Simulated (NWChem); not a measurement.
```json
[
 {"": "A", "SMILES": "[SiH]Cl", "formula": "SiHCl, singlet", "geometry optimised at": "PBE0/def2-SVP"},
 {"": "B", "SMILES": "F[Si]S", "formula": "SiHSF, singlet", "geometry optimised at": "PBE0/def2-SVP"},
 {"": "C", "SMILES": "O=[Si]=O", "formula": "SiO2", "geometry optimised at": "PBE0/def2-SVP"},
 {"": "D", "SMILES": "Cl[Si]O", "formula": "SiHOCl, singlet", "geometry optimised at": "PBE0/def2-SVP"}
]
```

Question: Rank by solvation free energy in water, lowest first, as NWChem gives it at PBE0/def2-SVP with SMD on gas-phase geometries. Flexible species stand in one conformer each, which need not be the lowest.

Answer: C (-8.2 kcal/mol), D (-5.7 kcal/mol), B (-1.9 kcal/mol), A (-0.7 kcal/mol)
